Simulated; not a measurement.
ClSi, charge +1, singlet, at a GFN2-xTB geometry (a state made from the parent by changing its charge). Base run: BLYP/6-311G** in the program.

Geometry (Å):
```xyz
2

Si     0.0000     0.0000    -1.0528
Cl     0.0000     0.0000     0.8670
```
Charge +1, spin multiplicity 1.
All else is at the program's defaults.
Base energy -749.41454 Eh.

Each row names what was changed in the base input (with any setting that the change needs).

| change | ΔE vs base (eV) | <S^2> |
|---|---|---|
| base | 0.00 | 0.000 |
| charge = 1; multiplicity = 3; reference = restricted open-shell | 3.91 | 2.000 |
| charge = 3; multiplicity = 1 | ? | 0.000 |
| charge = 2; multiplicity = 4 | 23.72 | 3.752 |
| charge = 1; multiplicity = 5 | 9.31 | 6.002 |
| charge = 2; multiplicity = 2 | 18.72 | 0.753 |
| reference = unrestricted | 0.00 | 0.000 |
| charge = 0; multiplicity = 2 | ? | ? |
| charge = 1; multiplicity = 3 | 3.90 | 2.003 |
| charge = 2; multiplicity = 4; reference = restricted open-shell | ? | ? |

**Question.** Complete the blanks.

**Answer.** 
- charge = 3; multiplicity = 1, ΔE vs base (eV): 46.73
- charge = 0; multiplicity = 2, ΔE vs base (eV): -6.99
- charge = 0; multiplicity = 2, <S^2>: 0.752
- charge = 2; multiplicity = 4; reference = restricted open-shell, ΔE vs base (eV): 23.76
- charge = 2; multiplicity = 4; reference = restricted open-shell, <S^2>: 3.750

All states are at the same geometry, so the differences are vertical. Another spin state of an ion may lie lower. Anions depend strongly on diffuse functions, and one that lies above the neutral species isn't bound at this level. A row whose <S^2> is well above S(S+1) is a mixture of spin states.
